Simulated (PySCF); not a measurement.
# r²SCAN beside CCSD(T) along the sixth-period p block: bonds to Sn

r²SCAN and CCSD(T) in PySCF with def2-SVP on every atom (core potentials on Sn, Tl, Pb, Bi, At), for the lowest determinant that a PBE0 search found; no spin–orbit coupling.

| molecule | state (unpaired electrons) | r²SCAN Re (Å) | r²SCAN ωe (cm⁻¹) | r²SCAN De (eV) | CCSD(T) Re (Å) | CCSD(T) ωe (cm⁻¹) | CCSD(T) De (eV) |
| --- | --- | --- | --- | --- | --- | --- | --- |
| TlSn | quartet (σ ↑, π ↑↑) | 2.906 | 124 | 2.07 | ? | ? | ? |
| SnPb | triplet (π ↑↑) | 2.840 | 164 | 2.29 | 2.865 | 161 | 1.83 |
| SnBi | doublet (π ↑) | 2.727 | 182 | 2.08 | 2.768 | 178 | 1.63 |
| SnAt | doublet (π ↑) | 2.826 | 170 | 2.85 | 2.852 | 167 | 2.41 |

(1) Estimate the CCSD(T) values of TlSn by adding the mean shift from r²SCAN to CCSD(T) of the other rows, and compare with the calculation.

(2) What are the mean differences of r²SCAN from CCSD(T) over the whole series?

In a basis of this size CCSD(T) is itself not converged; it tends to give bonds that are too long and too weak.

Correlated steps freeze 8 core orbitals. Correlated levels converge slowly with the basis: in double zeta they bind strong bonds too weakly, by up to about 1 eV, and carry superposition errors of some tenths. These are scalar-relativistic numbers at best; spin–orbit coupling would shift them, the dissociation energy most. States were picked by a PBE0 search and need not be the measured ground states.

Answers

(1) The mean shifts are +3.1 pm, -3 cm⁻¹ and -0.45 eV, which give 2.937 Å, 121 cm⁻¹ and 1.62 eV. CCSD(T)/def2-SVP gives Re = 2.936 Å, ωe = 125 cm⁻¹, De = 1.72 eV.

(2) Re -3.0 pm, ωe +2 cm⁻¹, De +0.42 eV.
